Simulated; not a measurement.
Input (RPA@PBE/cc-pVQZ):

Input:
```yaml
crystal:
  periodic: [false, false, false]
  atoms:
    - {symbol: Se, position_ang: [-0.90749070, -0.00375848, 0.70316520]}
    - {symbol: Se, position_ang: [0.90749070, 0.00375848, -0.70316520]}
    - {symbol: H, position_ang: [-1.85026188, -0.03139265, -0.43895857]}
    - {symbol: H, position_ang: [1.85026188, 0.03139265, 0.43895857]}
basis:
  gaussian:
    orbitals: cc-pVQZ
hamiltonian:
  xc: pbe
total_charge: 1
magnetization: {spin_polarized: true, initial_magnetization: 1}
correlation: {method: rpa, electrons: outside_noble_gas}
```

Output:

```
Functional definition: PBE
integrals: 0.42 GiB planned
1213 factors; integrals over basis functions are off by at most 1.2e-3 eV
mean field: 0.91 GiB planned
mean field evaluation 1: about -130705.4829 eV, gradient 1.5e1 eV
mean field evaluation 2: about -130705.4803 eV, gradient 1.5e1 eV
mean field evaluation 4: about -130706.7159 eV, gradient 3.3e0 eV
mean field evaluation 8: about -130706.7504 eV, gradient 1.2e-1 eV
mean field evaluation 16: about -130706.7505 eV, gradient 4.1e-5 eV
mean field -130706.75045714 eV, -4803.3844830825 hartree, gradient 3.9e-6 eV, S^2 0.752335; 0 other end points of the search recorded, 0 dependent functions left out
28 core orbitals not correlated
reference -130631.62700394 eV, -4800.6237470977 hartree; 7, 6 occupied and 161, 162 virtual orbitals, 1213 factors
Total energy: -130647.52060657 eV, -4801.2078262215 hartree
```
